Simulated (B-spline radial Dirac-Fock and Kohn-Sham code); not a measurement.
**X-ray emission lines of Ac³²⁺**

System: the Ac³²⁺ ion, configuration 1s2 2s2 2p6 3s2 3p6 3d10 4s2 4p6 4d10 4f11.

Model: ΔSCF Dirac-Fock with Breit, self-energy and vacuum polarisation, finite nucleus, configuration average. Program: a radial atomic solver. A line energy is the difference of two single-hole energies; the list is a selection of electric-dipole transitions between resolved j subshells. Correlation energy is missing from these numbers.

```
        line  energy (eV)  wavelength (Å)
 Kβ2' (K-N3)     105935.7         0.11704
Kβ2'' (K-N2)     105733.1         0.11726
  Kβ1 (K-M3)     102873.8         0.12052
  Kβ3 (K-M2)     102129.2         0.12140
  Kα1 (K-L3)      90897.8         0.13640
  Kα2 (K-L2)      87683.3         0.14140
 Lγ3 (L1-N3)      19019.4         0.65188
 Lγ2 (L1-N2)      18816.8         0.65890
 Lγ1 (L2-N4)      18501.4         0.67014
 Lγ5 (L2-N1)      17895.2         0.69284
 Lβ3 (L1-M3)      15957.6         0.77696
 Lβ1 (L2-M4)      15735.6         0.78792
 Lβ2 (L3-N5)      15325.6         0.80900
Lβ15 (L3-N4)      15286.9         0.81105
 Lβ4 (L1-M2)      15212.9         0.81499
 Lβ6 (L3-N1)      14680.7         0.84454
  Lη (L2-M1)      14101.6         0.87922
 Lα1 (L3-M5)      12672.8         0.97835
 Lα2 (L3-M4)      12521.2         0.99020
  Lℓ (L3-M1)      10887.1          1.1388
```

Values without a named source are computed, but for edge energies of neutral atoms, which are taken from tables.
